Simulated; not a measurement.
Reaction (ligand exchange at the Si–C bond): `[SiH3]CSCS` + `C[SiH](N)S` → `C[SiH](S)N[SiH3]` + `CSCS`

Program: an electronic-structure code. Geometries: PBE0-D4/def2-TZVP. ΔE: electronic, gas phase. CCSD(T)/CBS adds triple-zeta CCSD(T) − MP2 to the extrapolated MP2 energy (def2 sets, frozen cores). DFT in def2-TZVPP. B3LYP here is the variant with VWN-RPA as its local correlation; programs differ in this. One conformer a species, not always the lowest.

```csv
level,ΔE (kcal/mol),difference from CCSD(T)/CBS
r2SCAN-D4,-17.0,-0.2
PBE0-D4,-16.2,0.6
ωB97X-V,-17.0,-0.2
ωB97M-V,-16.8,0.0
PBE,-15.1,1.7
B3LYP,-16.8,0.0
HF/def2-TZVPP,-19.1,-2.3
MP2/def2-TZVPP,-17.4,-0.6
SCS-MP2/def2-TZVPP,-17.7,-0.9
CCSD/def2-TZVPP,-17.3,-0.5
CCSD(T)/def2-TZVPP,-17.1,-0.3
MP2/def2-QZVPP,-17.3,-0.5
SCS-MP2/def2-QZVPP,-17.6,-0.8
HF/CBS(def2),-19.2,-2.4
MP2/CBS(def2),-17.1,-0.3
CCSD/CBS(def2),-17.0,-0.2
CCSD(T)/CBS,-16.8,0
```

Largest T1 diagnostic among the species: 0.011.

In def2-TZVPP, CCSD(T) changes the Hartree–Fock value by +2.0 kcal/mol (the triples alone add +0.2 kcal/mol) and MP2 changes it by +1.7 kcal/mol. From PBE to PBE0 (25 % exact exchange), in def2-TZVPP and without D4, ΔE moves by −0.7 kcal/mol.

CCSD(T)/CBS has its own doubt, a few kJ/mol and more with outer-core shells, so smaller differences from it don't rank the levels.

Wall times of runs on species here (10 to 14 atoms): PBE0-D4/def2-TZVPP single point (4 runs), 2.1 to 5.5 s each on 2 to 4 threads, plus one NVIDIA H100 GPU for one of the runs; PBE0-D4/def2-TZVP vibrational analysis (2 runs), 2.2 to 3.7 min each on 2 to 4 threads. They ran on various AMD EPYC and Arm Neoverse processors (where recorded). Some hosts and some GPUs were shared, so the times are rough. The program was a development build.
